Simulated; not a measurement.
Reactions of CH$_{9}$BOSi$_{2}$ (`COB[SiH2][SiH3]`).

Program: an electronic-structure code. Geometries: PBE0-D4/def2-TZVP. ΔE: electronic, gas phase. CCSD(T)/CBS is the MP2 limit (def2-TZVPP, def2-QZVPP) plus CCSD(T) − MP2 in def2-TZVPP, frozen cores. This one scheme is used for every species, atoms too. Functionals use def2-TZVPP. No spin–orbit coupling; open shells (•) take unrestricted orbitals. Spin–orbit coupling would lower the free atoms: a little for B, C, O, Si. For Ge outer-core shells are correlated without core-valence functions, so the limit isn't a true one: a few kJ/mol of doubt a bond, and 10 to 20 or more in all where bonds break to atoms. Scalar relativity is left out up to krypton. One conformer a species, not always the lowest.

```json
{"reaction": "`COB[SiH2][SiH3]` → `CB(O)[SiH2][SiH3]`", "PBE-D4 (eV)": "-1.04", "MP2/CBS(def2) (eV)": "-1.09", "HF/CBS(def2) (eV)": "-0.86", "B2PLYP (eV)": "-0.98"}
{"reaction": "`COB[SiH2][SiH3]` + `[OH][GeH2][SiH2][SiH3]` → `[SiH3][SiH2][GeH2][SiH2][SiH3]` + `COBO`", "PBE-D4 (eV)": "-1.71", "MP2/CBS(def2) (eV)": "-1.79", "HF/CBS(def2) (eV)": "-1.64", "B2PLYP (eV)": "-1.67"}
{"reaction": "`COB[SiH2][SiH3]` + `C#CCC` → `C#CCC[SiH3]` + `COB[SiH3]`", "PBE-D4 (eV)": "0.33", "MP2/CBS(def2) (eV)": "0.15", "HF/CBS(def2) (eV)": "0.13", "B2PLYP (eV)": "0.19"}
{"reaction": "`COB[SiH2][SiH3]` + `[SiH3][C]1=[CH][GeH2]1` → `[SiH3]B[SiH2][SiH3]` + `CO[C]1=[CH][GeH2]1`", "PBE-D4 (eV)": "2.03", "MP2/CBS(def2) (eV)": "2.44", "HF/CBS(def2) (eV)": "2.42", "B2PLYP (eV)": "2.34"}
{"reaction": "`COB[SiH2][SiH3]` + HCl → `[SiH3][SiH2]BCl` + CH₃OH", "PBE-D4 (eV)": "0.51", "MP2/CBS(def2) (eV)": "0.50", "HF/CBS(def2) (eV)": "0.54", "B2PLYP (eV)": "0.56"}
{"reaction": "`COB[SiH2][SiH3]` + H₂ → `B[SiH2][SiH3]` + CH₃OH", "PBE-D4 (eV)": "1.41", "MP2/CBS(def2) (eV)": "1.41", "HF/CBS(def2) (eV)": "1.13", "B2PLYP (eV)": "1.37"}
{"reaction": "`COB[SiH2][SiH3]` + H₂ → `COB[SiH3]` + SiH₄", "PBE-D4 (eV)": "0.03", "MP2/CBS(def2) (eV)": "-0.11", "HF/CBS(def2) (eV)": "-0.48", "B2PLYP (eV)": "-0.21"}
{"reaction": "`COB[SiH2][SiH3]` + `CB(O)S` → `OB(S)[SiH2][SiH3]` + `CBOC`", "PBE-D4 (eV)": "-0.07", "MP2/CBS(def2) (eV)": "-0.07", "HF/CBS(def2) (eV)": "-0.02", "B2PLYP (eV)": "-0.05"}
{"reaction": "`COB[SiH2][SiH3]` + `CO[SiH2]N` → `CBOC` + `N[SiH2]O[SiH2][SiH3]`", "PBE-D4 (eV)": "-2.07", "MP2/CBS(def2) (eV)": "-2.41", "HF/CBS(def2) (eV)": "-2.41", "B2PLYP (eV)": "-2.28"}
{"reaction": "`COB[SiH2][SiH3]` → B• + C• + 9 H• + O• + 2 Si•", "PBE-D4 (eV)": "49.60", "MP2/CBS(def2) (eV)": "49.41", "HF/CBS(def2) (eV)": "37.43", "B2PLYP (eV)": "48.76"}
```

(1) Give the CCSD(T)/CBS values in the same order. (An estimate is asked.)

Largest T1 diagnostic: 0.015, for `[SiH3]B[SiH2][SiH3]`.

Results:

(1) Computed: -1.03, -1.74, 0.20, 2.34, 0.53, 1.36, -0.12, -0.05, -2.29, 49.27 eV.

Wall-clock times of runs on species here (2 to 17 atoms): PBE-D4/def2-TZVPP single point (22 runs), 0.1 to 6 s each on 2 to 4 threads, plus one NVIDIA H100 GPU for 2 of the runs; CCSD(T)/def2-QZVPP single point (5 runs), 0.15 to 87 s each on 2 threads, plus one NVIDIA H100 GPU for one of the runs; MP2/def2-QZVPP single point (17 runs), 5.5 to 39 s each on 2 to 4 threads, plus one NVIDIA H100 GPU for 2 of the runs; CCSD(T)/def2-TZVPP single point (22 runs), 0.1 s to 16 min each on 2 to 4 threads, plus one NVIDIA H100 GPU for 3 of the runs. They ran on various AMD EPYC, Arm Neoverse and Intel Xeon processors (where recorded). Some hosts and some GPUs were shared, so the times are rough. The program was a development build.
